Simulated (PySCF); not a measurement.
Molecule: imidazo[1,2-a]pyridine (SMILES c1ccn2ccnc2c1).

Bonds (- single, = double, # triple, : aromatic): C1-C2, C2=C3, C3-N4, N4:C5, C5:C6, C6:N7, N7:C8, C8-C9, C9=C1, C8:N4. C1 carries H10; C2 carries H11; C3 carries H12; C5 carries H13; C6 carries H14; C9 carries H15.

Frames of a GFN2-xTB Langevin trajectory at 300 K; GIAO PBE0/pcSseg-1 shieldings in PySCF 2.14.0 with density-fitted response routines, gas phase, non-relativistic; equivalent atoms averaged within each frame.

Shifts are taken against calculated references (same method and geometry level): TMS for $^{13}$C (σ = 186.93 ppm) and $^{1}$H (σ = 31.72 ppm); $^{15}$N (σ = 267.73 ppm) against NH3. The references are static minima.

Problem. How do the shifts (ppm) fluctuate along the trajectory?

Solution. 
```csv
time (fs),C8,C6,C3,C1,C9,C2,C5,N7,N4,H12
optimised geometry,149.4,141.9,128.6,127.6,125.6,117.8,113.6,286.4,233.2,8.38
250,157.4,139.9,137.6,136.6,127.5,123.4,120.4,298.5,254.0,9.18
425,157.8,141.8,121.7,130.5,126.7,110.7,111.7,298.4,232.1,8.93
625,146.0,149.5,124.5,122.7,134.4,117.2,113.4,298.9,221.1,9.66
800,157.4,149.1,130.7,129.1,128.8,116.7,111.2,284.1,237.5,9.13
1000,149.5,143.8,128.6,128.2,125.0,121.4,117.2,294.5,228.7,7.88
mean of frames,153.6,144.8,128.6,129.4,128.5,117.9,114.8,294.9,234.7,8.96
standard deviation,5.5,4.3,6.1,5.0,3.6,4.9,3.9,6.3,12.3,0.66
```

5 frames give an uncertainty of the mean of about the standard deviation over 2.2 at best, since frames this close in time may not be independent; classical motion lacks zero-point vibration, and the reference would need the same averaging.

Time and hardware: 6 timed runs behind this (PBE0/pcSseg-1 NMR shielding; inputs of 15 atoms) took 46 to 90 s of wall time each (median 67 s), on one thread (processor not recorded).
